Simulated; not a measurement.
The numbers below are computed, except where a source is named.
Os III, 74 electrons, occupied as [Xe] 4f14 5d6 (the NIST ground configuration).

Code: a radial shooting solver on a logarithmic mesh with Libxc functionals. Model: scalar-relativistic Kohn-Sham, LDA (Slater exchange, Perdew-Wang correlation), spin-polarised, spherical densities, point nucleus; open shells are filled with parallel spins first (spin-orbit coupling, left out, can overturn this in heavy ions).

Energy parts (hartree):
| part | energy |
|---|---|
| total | -17243.1081 |
| kinetic | 19111.4942 |
| electron-nucleus | -42701.1940 |
| Hartree | 6674.5769 |
| exchange-correlation | -327.9852 |

Orbitals (lengths in bohr, moments of r in powers of bohr; <r^-3> diverges for s and p1/2):
orbital	occ.	eigenvalue (hartree)	<r^-3>
1s up	1	-2713.460	-
1s down	1	-2713.460	-
2s up	1	-473.1398	-
2s down	1	-473.1318	-
2p up	3	-412.1998	21890
2p down	3	-412.1931	21890
3s up	1	-110.5722	-
3s down	1	-110.5683	-
3p up	3	-92.68320	4930
3p down	3	-92.67913	4930
3d up	5	-72.67278	625.6
3d down	5	-72.66678	625.6
4s up	1	-23.80823	-
4s down	1	-23.79999	-
4p up	3	-17.93896	1165
4p down	3	-17.93066	1164
4d up	5	-10.65433	127.5
4d down	5	-10.64434	127.5
4f up	7	-2.55683	22.91
4f down	7	-2.54045	23.03
5s up	1	-4.03270	-
5s down	1	-3.96929	-
5p up	3	-2.54141	180.4
5p down	3	-2.46297	183.8
5d up	5	-0.88887	10.23
5d down	1	-0.79958	10.18
6s up	0	-0.80216	-
6s down	0	-0.73959	-
6p up	0	-0.52720	21.38
6p down	0	-0.48718	18.32

The highest occupied level is 5d down at -21.758 eV. The configuration is held as typed, so some empty levels lie below it. For comparison, the ionisation energy in NIST's Atomic Spectra Database is 25 eV (theoretical). In exact Kohn-Sham theory the highest level is minus the ionisation energy, but local and semilocal functionals leave it too shallow, through self-interaction and a potential that decays too fast; potentials with the right tail come closer.

The run behind this needed 0.43 s of wall time on one thread (processor not recorded).
